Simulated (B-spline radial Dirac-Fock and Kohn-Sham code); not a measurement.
**Rn⁺: non-radiative channels of the 4p3/2 vacancy**

System: radon as Rn⁺ in the configuration [Xe] 4f14 5d10 6s2 6p5.

The run's input, task.json:

```json
{"items": [{
  "Z": 86,
  "q": 1,
  "cfg": [[1, 0, 2], [2, 0, 2], [2, 1, 6], [3, 0, 2], [3, 1, 6], [3, 2, 10], [4, 0, 2], [4, 1, 6], [4, 2, 10], [4, 3, 14], [5, 0, 2], [5, 1, 6], [5, 2, 10], [6, 0, 2], [6, 1, 5]],
  "A": 222,
  "rrms": 5.6915,
  "do": ["binding", "quiet", "decay"],
  "holes": ["K", "L1", "L2", "L3", "M1", "M2", "M3", "M4", "M5", "N1", "N2", "N3", "N4", "N5", "N6", "N7"]
}]}
```

Launch: `python xray_run.py task.json out`

These are calculated numbers from a B-spline atomic structure program; the model is independent-particle radiative and Coulomb Auger rates from relativistic LDA hole-state orbitals, with Dirac-Fock energies. Kinetic energies are configuration averages from the vacuum level; the two-hole energies are estimated from single-hole states.

```
transition  kinetic energy (eV)  width (meV)  share (%)
   N3-N5O1                 6.28          986       10.4
   N3-N4O2                32.06          160        1.7
   N3-N5O2                61.03         1090       11.5
   N3-N4O3                    –          471        5.0
   N3-N5O3                    –         1300       13.8
   N3-N4O4                148.8          146        1.5
   N3-N4O5                153.3          235        2.5
   N3-N5O4                177.7         1030       10.9
   N3-N5O5                182.8         1230       13.0
   N3-N5P1                212.3          167        1.8
   N3-N5P2                227.9          117        1.2
   N3-N5P3                232.8          128        1.4
   N3-N6N7                293.4         83.4        0.9
   N3-N7N7                301.2         46.0        0.5
   N3-N6O1                312.1         72.4        0.8
   N3-N7O1                318.9          164        1.7
   N3-N7O2                373.7          138        1.5
   N3-N6O3                    –          473        5.0
   N3-N7O3                    –          576        6.1
   N3-N6O5                488.4         74.1        0.8
   N3-N7O5                495.3         93.9        1.0
   N3-O3O3                    –         58.1        0.6
   N3-O3O4                    –         62.8        0.7
   N3-O3O5                    –         84.1        0.9
```

A dash stands for an energy that rests on an unreliable hole state.

Coster-Kronig rates are the weakest part of this model and often come out 1.5 to 2.5 times too large. Channels within a few eV of threshold rest on estimated energies and may be closed in reality. The listed channels hold 95 % of the non-radiative rate. Summed by principal shells, of 9.45 eV in all: NNO 87.9 %, NNP 6.7 %, NOO 3.5 %, NNN 1.4 %, NOP 0.5 %.
